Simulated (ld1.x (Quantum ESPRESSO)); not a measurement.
# Building the PAW potential for praseodymium (PBE, scalar-relativistic).

* Element: Pr (Z = 59)
* Generator: ld1.x (Quantum ESPRESSO) 7.5
* Type: PAW
* Functional: PBE
* Relativity: scalar-relativistic
* Frozen core: [Kr] 4d10 4f2
* Valence charge: 11
* Reference configuration: 5s2 5p6 5d1.5 6s1.5 6p0
* Partial waves: 5s (bound): rcut 2.15, rcutus 2.30 bohr; 6s (bound): rcut 2.15, rcutus 2.30 bohr; 5p (bound): rcut 2.25, rcutus 2.75 bohr; 6p (bound, empty): rcut 2.25, rcutus 2.75 bohr; 5d (bound): rcut 3.05, rcutus 3.55 bohr; 5d channel at 1.05 Ry: rcut 3.05, rcutus 3.55 bohr
* Local potential: all-electron potential smoothed inside 2.05 bohr (lloc = -1)
* Core correction: a·sin(br)/r model core, default radius (core density twice the valence density)
* Augmentation charge: BESSEL, radius 1.80 bohr

All-electron outer shells of the reference configuration (PBE, scalar-relativistic, ld1.x):

```csv
shell,level (eV),outermost node (bohr),outermost maximum (bohr)
4d,-116.02,0.30,0.64
5s,-41.33,0.73,1.35
5p,-23.19,0.79,1.51
4f,-5.38,–,0.68
6s,-3.52,1.78,3.71
5d,-2.50,0.90,2.14
6p,-1.19,2.12,5.00
```

What the tests gave:

| Item | Value |
| --- | --- |
| Configuration tests | 2 of 7 tests not solved or not reliable; not counted: 5s2 5p5 5d1 6s2 6p0 (solver errors, printed error -553 eV); 5s1 5p6 5d1 6s2 6p0 (solver errors, printed error -561 eV) |
| Lowest eigenvalue of the overlap operator | -12.64 (s channel); it is negative, so in a basis up to 400 Ry S is not positive definite and the file is unfit for use |

The ghost test of this file was not conclusive. Its overlap operator is not positive definite in a basis up to 400 Ry (lowest eigenvalue s -12.64, p -0.11, d -0.94), so the file is unfit for use: the generalised eigenproblem breaks down once the basis is large enough, and its test numbers describe a broken file.

Generation and tests took about 3.8 s on one core of a shared server CPU.
